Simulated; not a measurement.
The numbers below are computed, except where a source is named.
Initial-state core-level shifts of neutral plutonium when its valence configuration changes from [Rn] 5f6 7s2. Code: a radial shooting solver on a logarithmic mesh with Libxc functionals. Model: Dirac Kohn-Sham, LDA (Slater exchange, Perdew-Wang correlation), spin-unpolarised, spherical densities, finite nucleus; open shells are shared between the two j in proportion to 2j + 1; Fermi nuclear charge, rms radius 5.8948 fm. Shifts are changes of the shell-averaged eigenvalues in eV (positive: less bound); the change of the density at the nucleus, which sets a Mossbauer isomer shift, is in e/bohr^3, on a base of 7.213e+06.

valence	1s	3s	4s	5p	density at nucleus
5f6 7p2	-2.758	-2.682	-2.690	-2.703	-308.9
5f5 7s2 7p1	-6.448	-6.956	-6.922	-6.800	+195.1
5f6 7s1 7p1	-1.448	-1.409	-1.413	-1.419	-141.3
5f4 6d2 7s2	-8.478	-9.599	-9.503	-9.129	+286.1
5f5 6d1 7s2	-3.987	-4.479	-4.446	-4.310	+132.7
5f5 6d1 7p2	-6.753	-7.194	-7.167	-7.033	-210.1
5f4 7s2 7p2	-13.856	-15.052	-14.944	-14.560	+435.2
5f5.5 7s2 7p0.5	-3.062	-3.290	-3.278	-3.233	+90.0

Cost: 9 timed runs behind this needed 0.26 to 0.3 s of wall time each (median 0.28 s), on one thread (processor not recorded).
